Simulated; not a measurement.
Reactions of `B[Si](Cl)(Cl)Cl`.

Calculated with an electronic-structure code (gas phase, PBE0-D4/def2-TZVP geometries, no zero-point term in ΔE). CBS: MP2 limit from def2 TZ/QZ plus the TZ coupled-cluster correction, frozen cores. This one scheme is used for every species. DFT in def2-TZVPP. B3LYP here is the variant with VWN-RPA as its local correlation; programs differ in this. For Ge outer-core shells are correlated without core-valence functions, which leaves a few kJ/mol of doubt a bond. Scalar relativity is left out up to krypton. Each species was taken in one conformer, which may not be the lowest. Close contacts that the SMILES don't draw, and that count in the energies: H···B 1.43 Å in `B1BC1`.

```json
{"reaction": "`B[Si](Cl)(Cl)Cl` + `OC[SiH](O)F` → `O[Si](Cl)(Cl)Cl` + `BC[SiH](O)F`", "CCSD(T)/CBS(def2) (eV)": "-2.68"}
{"reaction": "`B[Si](Cl)(Cl)Cl` + `C[SiH2]BO` → trichlorosilane + `BC[SiH2]BO`", "CCSD(T)/CBS(def2) (eV)": "-0.41"}
{"reaction": "`B[Si](Cl)(Cl)Cl` + CH₃OH → `CO[Si](Cl)(Cl)Cl` + BH₃", "CCSD(T)/CBS(def2) (eV)": "-1.29"}
{"reaction": "`B[Si](Cl)(Cl)Cl` + `FB1BC1` → `FB[Si](Cl)(Cl)Cl` + `B1BC1`", "CCSD(T)/CBS(def2) (eV)": "-0.29"}
{"reaction": "`B[Si](Cl)(Cl)Cl` + `[F][GeH3]` → `[BH2][GeH2][F]` + trichlorosilane", "CCSD(T)/CBS(def2) (eV)": "-0.09"}
{"reaction": "`B[Si](Cl)(Cl)Cl` + `FB(F)S` → `BS` + `FB(F)[Si](Cl)(Cl)Cl`", "CCSD(T)/CBS(def2) (eV)": "-0.31"}
{"reaction": "`B[Si](Cl)(Cl)Cl` + `COB(F)O[SiH3]` → `BB(F)OC` + `[SiH3]O[Si](Cl)(Cl)Cl`", "CCSD(T)/CBS(def2) (eV)": "?"}
{"reaction": "`B[Si](Cl)(Cl)Cl` + `CC[SiH2]F` → `C[Si](Cl)(Cl)Cl` + `BC[SiH2]F`", "CCSD(T)/CBS(def2) (eV)": "-1.09"}
{"reaction": "`B[Si](Cl)(Cl)Cl` + `C[S][AlH2]` → `B[S][AlH2]` + `C[Si](Cl)(Cl)Cl`", "CCSD(T)/CBS(def2) (eV)": "?"}
{"reaction": "`B[Si](Cl)(Cl)Cl` + `C=CO[Si](F)(F)F` → `F[Si](F)(F)O[Si](Cl)(Cl)Cl` + `BC=C`", "CCSD(T)/CBS(def2) (eV)": "?"}
```

**Question.** Fill in the missing values. (Estimate.)

**Answer.** Computed: `B[Si](Cl)(Cl)Cl` + `COB(F)O[SiH3]` → `BB(F)OC` + `[SiH3]O[Si](Cl)(Cl)Cl`: +0.13 eV; `B[Si](Cl)(Cl)Cl` + `C[S][AlH2]` → `B[S][AlH2]` + `C[Si](Cl)(Cl)Cl`: -1.85 eV; `B[Si](Cl)(Cl)Cl` + `C=CO[Si](F)(F)F` → `F[Si](F)(F)O[Si](Cl)(Cl)Cl` + `BC=C`: -2.39 eV.

Largest T1 diagnostic: 0.015, for `BS`.

Wall-clock times of runs on species here (4 to 13 atoms): PBE0-D4/def2-TZVPP single point (29 runs), 0.45 to 8 s each on 2 to 4 threads, plus one NVIDIA H100 GPU for 2 of the runs; PBE0-D4/def2-TZVP relaxation (29 runs), 2 s to 1.9 min each on 2 to 4 threads, plus one NVIDIA H100 GPU for 4 of the runs; CCSD(T)/def2-TZVPP single point (29 runs), 0.85 s to 8.3 min each on 2 to 4 threads, plus one NVIDIA H100 GPU for 6 of the runs; PBE0-D4/def2-TZVP vibrational analysis (26 runs), 3.5 s to 4.8 min each on 2 to 4 threads, plus one NVIDIA H100 GPU for 2 of the runs. They ran on various AMD EPYC, Arm Neoverse and Intel Xeon processors (where recorded). Some hosts and some GPUs were shared, and the program was a development build.
